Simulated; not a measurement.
All-electron atom: Lr XXXVIII in [Kr] 4d10 4f14 5s2 5p4. Calculated with a radial shooting solver on a logarithmic mesh with Libxc functionals: Dirac Kohn-Sham, BLYP, spin-unpolarised, spherical densities, finite nucleus; open shells fill j = l - 1/2 first; Fermi nuclear charge, rms radius 5.95 fm (estimated from 0.836 A^(1/3) + 0.57 fm).

Normalised radial functions P(r) = r R(r) (large component), r in bohr:

```
   r/bohr * 4d3/2, o 5p1/2 (the largest magnitude, 2.09, reaches the edge; | marks zero, & curves that meet)
0.0009349                             *o
 0.001217                             *o
 0.001572                             *o
 0.002031                             *o
 0.002645                             * o
 0.003417                             * o
 0.004449                             *  o
 0.005747                             *   o
 0.007483                             *   o
 0.009666                             |*   o
  0.01259                             |*    o
  0.01626                             | *    o
    0.021                             |  *   o
  0.02735                             |    *o
  0.03533                             |  o    *
    0.046                            o|           *
  0.05942                       o     |              *
  0.07737                   o         |                *
  0.09995                     o       |            *
   0.1301                             o  *
   0.1681                  *          |         o
   0.2172      *                      |            o
   0.2828  *                          |   o
   0.3653        *        o           |
   0.4756       o          *          |
   0.6144          o              *   |
      0.8                    o       *|
    1.033                           o *
    1.346                             &
    1.738                             &
```

4d3/2: eigenvalue -2322.7 eV, 1 radial node at r = 0.138 bohr, <r> = 0.289 bohr, 90 % of the charge inside 0.426 bohr. 5p1/2: eigenvalue -1489.5 eV, 3 radial nodes at r = 0.0427, 0.129, 0.303 bohr, <r> = 0.507 bohr, 90 % of the charge inside 0.711 bohr.

Run time: the calculation behind this needed 0.13 s on one thread (processor not recorded).
